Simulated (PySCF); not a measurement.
imidazole (C₃H₄N₂), SMILES c1c[nH]cn1.

Coordinates come from a r2SCAN-D4/def2-SVP optimisation.

Two levels are set side by side: TDDFT-PBE/def2-SVPD (PySCF) and TDDFT-ωB97X/def2-SVPD (PySCF). Vertical, same geometry. The lowest singlet is HOMO→LUMO+1 100 % with PBE and HOMO→LUMO+1 94 % with the other functional; states are paired by order. Differences are taken from unrounded values.

```json
[
 {"quantity": "lowest singlet excitation (eV)", "TDDFT-ωB97X": "6.69"},
 {"quantity": "lowest triplet excitation (TDA) (eV)", "TDDFT-ωB97X": "4.57"},
 {"quantity": "first bright state (f over 0.05) (eV)", "TDDFT-ωB97X": "6.69"},
 {"quantity": "its oscillator strength", "TDDFT-ωB97X": "0.17"}
]
```

Problem. What does TDDFT-PBE give, and how far is it from TDDFT-ωB97X? (Estimate from the structure and the level; the computed values follow.)

Solution. 
```tsv
quantity	TDDFT-PBE	TDDFT-PBE minus TDDFT-ωB97X
lowest singlet excitation (eV)	5.58	-1.11
lowest triplet excitation (TDA) (eV)	4.51	-0.06
first bright state (f over 0.05) (eV)	6.35	-0.34
its oscillator strength	0.12	-0.05
```

Functionals without exact exchange tend to place singlet excitations lower, as here. Differences between two approximate levels are no errors against the true value.

Rough cost on one machine, each run with all the roots and properties that it gave: TDDFT-ωB97X against TDDFT-PBE about 6 times.
